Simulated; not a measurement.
Pulling on the Al1–H2 bond in AlH5O (SMILES O.[AlH3]) (multiplicity 1 held, fragments rigid). Energies count from the point at 1.590 Å.
Geometry at that point (charge 0, multiplicity 1):
```xyz
7

Al    -0.698     0.356    -0.109
H     -0.936     0.859     1.380
H     -0.197     1.436    -1.171
H     -1.508    -0.891    -0.671
O      1.065    -0.612     0.225
H      1.761    -0.071     0.618
H      1.437    -1.063    -0.544
```

U- levels take the lowest unrestricted solution at each point, which mixes spins at long bonds.

Cores are frozen in the correlated methods.

Programs: an electronic-structure code (Gaussian orbitals). Each number belongs to the level named beside it.

Problem. What energy at R = 5.087 Å does U-CCSD(T)/cc-pV(T+d)Z give?

Solution. 380 kJ/mol

Problem. Give the energy at R = 5.087 Å at the level U-MP2/cc-pV(T+d)Z.

Solution. 367 kJ/mol

Doubts at one or more of the structures used: a spin-contaminated determinant (U-MP2/cc-pV(T+d)Z, U-CCSD(T)/cc-pV(T+d)Z).

The program is a first-principles code.
